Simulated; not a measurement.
`CC(F)[BH][AlH2]` + `O[SiH3]` → `[AlH2][BH]O[SiH3]` + `CCF` at 600 K and 1 bar (ligand exchange at a B–C bond).

Isolated molecules relaxed with PBE0-D4/def2-TZVP; ΔE leaves out vibrations. CCSD(T)/CBS is the MP2 limit (def2-TZVPP, def2-QZVPP) plus CCSD(T) − MP2 in def2-TZVPP, frozen cores. Each species was taken in one conformer, which may not be the lowest. Close contacts that the SMILES don't draw, and that count in the energies: Al···F 2.07 Å in `CC(F)[BH][AlH2]`.

```json
{"species": "`CC(F)[BH][AlH2]`", "CCSD(T)/CBS energy (Eh)": "-446.86890", "H − E (kJ/mol)": "285.3", "S (J/(mol·K))": "447.3"}
{"species": "`O[SiH3]`", "CCSD(T)/CBS energy (Eh)": "-366.69042", "H − E (kJ/mol)": "135.7", "S (J/(mol·K))": "307.9"}
{"species": "`[AlH2][BH]O[SiH3]`", "CCSD(T)/CBS energy (Eh)": "-634.69802", "H − E (kJ/mol)": "209.2", "S (J/(mol·K))": "453.9"}
{"species": "`CCF`", "CCSD(T)/CBS energy (Eh)": "-178.90141", "H − E (kJ/mol)": "214.6", "S (J/(mol·K))": "316.1"}
```

H − E and S are ideal-gas, rigid-rotor, harmonic terms from PBE0-D4/def2-TZVP, for one conformer and one mirror image of each species. 1 Eh = 2625.50 kJ/mol, R = 8.31446 J/(mol·K).

Task: By hand: ΔE, ΔH, ΔS and ΔG.

Result: ΔE = (-634.69802) + (-178.90141) − (-446.86890) − (-366.69042) = -0.04011 Eh = -105.3 kJ/mol. Δ(H − E) = 209.2 + 214.6 − 285.3 − 135.7 = 2.8, so ΔH = -102.5 kJ/mol. ΔS = 453.9 + 316.1 − 447.3 − 307.9 = 14.8 J/(mol·K). ΔG = -102.5 − 600 × (14.8)/1000 = -111.4 kJ/mol.

Task: By hand: the equilibrium constant, and the temperature at which ΔG would vanish if ΔH and ΔS stayed fixed.

Result: log₁₀ K = −ΔG/(RT ln 10) = 9.7. ΔH and −TΔS have one sign here, so there is no such temperature.

The number of gas molecules stays the same, so ΔS is small and ΔH decides. A doubt of 5 kJ/mol in ΔE shifts log₁₀ K by 0.4 here. Other conformers and mirror images would add mixing entropy, several J/(mol·K) or more a flexible species. These are equilibria of isolated gas molecules and say nothing of rates. Largest T1 diagnostic: 0.013 (customary marks: 0.02 for closed shells, 0.045 for open ones).

Wall times of runs on species here (6 to 12 atoms): PBE0-D4/def2-TZVPP single point (4 runs), 1 to 3.6 s each; MP2/def2-QZVPP single point (4 runs), 4.3 to 30 s each; PBE0-D4/def2-TZVP relaxation (4 runs), 6 to 31 s each; CCSD(T)/def2-TZVPP single point (4 runs), 5.5 s to 2.2 min each; PBE0-D4/def2-TZVP vibrational analysis (4 runs), 22 s to 3.3 min each. They ran on 2 to 4 threads of AMD EPYC 7R13 or Intel Xeon 6975P-C (where recorded). Some hosts were shared with other jobs. The program was a development build.
